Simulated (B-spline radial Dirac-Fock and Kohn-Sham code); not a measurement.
## X-ray scattering factor of Db⁷³⁺

System: dubnium as Db⁷³⁺ in the configuration 1s2 2s2 2p6 3s2 3p6 3d10 4s2 4p2 (predicted ground configuration).

The run's input, task.json:

```json
{"items": [{
  "Z": 105,
  "q": 73,
  "cfg": [[1, 0, 2], [2, 0, 2], [2, 1, 6], [3, 0, 2], [3, 1, 6], [3, 2, 10], [4, 0, 2], [4, 1, 2]],
  "A": 268,
  "rrms": 5.9599,
  "do": ["scatter"],
  "s": [0.0, 0.09, 0.11, 0.13, 0.16, 0.19, 0.23, 0.27, 0.32, 0.39, 0.47, 0.56, 0.67, 0.8, 0.96, 1.15, 1.38, 1.65, 1.98, 2.38, 2.85, 3.41, 4.09],
  "pz": [0, 0.1, 0.2, 0.3, 0.4, 0.5, 0.6, 0.8, 1.0, 1.2, 1.4, 1.6, 1.8, 2.0, 2.5, 3.0, 4.0, 5.0, 7.0, 10.0, 15.0, 20.0, 30.0, 40.0, 60.0, 100.0],
  "hv_scatter": [2000, 8047.8, 10000, 17479.3, 50000, 100000, 200000, 500000]
}]}
```

Command: `python xray_run.py task.json out`

The computed values come from a radial atomic solver: relativistic Hartree-Fock (Dirac-Fock) wave functions, averaged over the configuration. f₀ is the Fourier transform of the spherical electron density, S the Waller-Hartree incoherent function, and s = sin θ/λ.

```
s (Å⁻¹)      f₀       S
      0  32.000   0.000
   0.09  31.966   0.036
   0.11  31.949   0.054
   0.13  31.929   0.076
   0.16  31.893   0.115
   0.19  31.849   0.162
   0.23  31.779   0.236
   0.27  31.696   0.323
   0.32  31.574   0.451
   0.39  31.372   0.662
   0.47  31.095   0.947
   0.56  30.730   1.316
   0.67  30.211   1.827
    0.8  29.506   2.499
   0.96  28.525   3.396
   1.15  27.235   4.512
   1.38  25.558   5.871
   1.65  23.530   7.410
   1.98  21.106   9.161
   2.38  18.399  11.090
   2.85  15.644  13.115
   3.41  12.938  15.229
   4.09  10.361  17.436
```

f₀ starts at the number of electrons, 32, and has fallen to half at s ≈ 2.79 Å⁻¹. The sum of ⟨r²⟩ over the electrons is 0.5712 bohr².
